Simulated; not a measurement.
Effect of the nuclear size on neutral mendelevium, [Rn] 5f13 7s2. All-electron calculation, Dirac Kohn-Sham, PBE, spin-unpolarised, spherical densities, finite nucleus; open shells fill j = l - 1/2 first; Fermi nuclear charge, rms radius 5.89 fm. Program: a radial shooting solver on a logarithmic mesh with Libxc functionals. The rms radius is varied about that value; shifts are against it.

rms radius (fm),total energy shift (eV),density at nucleus (e/bohr^3),1s1/2 shift (meV),2s1/2 shift (meV),5p1/2 shift (meV),6s1/2 shift (meV),6p1/2 shift (meV),7s1/2 shift (meV),7p1/2 (empty) shift (meV)
4.808,-302,1.534e+07,-113000,-21100,-36.1,-72.4,-0.932,-2.80,2.03
5.3324,-158,1.426e+07,-59400,-11100,-19.0,-37.9,-0.497,-1.47,1.06
5.8921,0,1.328e+07,0.000,0.000,0.000,0.000,0.000,0.000,0.000
6.1631,78.3,1.286e+07,29400,5470,9.43,18.7,0.253,0.724,-0.524
6.9527,312,1.181e+07,117000,21800,37.7,74.6,1.03,2.88,-2.09

Slopes of the eigenvalues against <r^2> in GHz/fm^2, as finite differences over the two radii next to the reference (eigenvalue slopes, not the field-shift constants of lines): 1s1/2 2250000, 2s1/2 419000, 5p1/2 720, 6s1/2 1430, 6p1/2 19.0, 7s1/2 55.5, 7p1/2 (empty) -40.1.

Cost: 5 timed runs behind this took 0.18 s of wall time each, on one thread (processor not recorded).
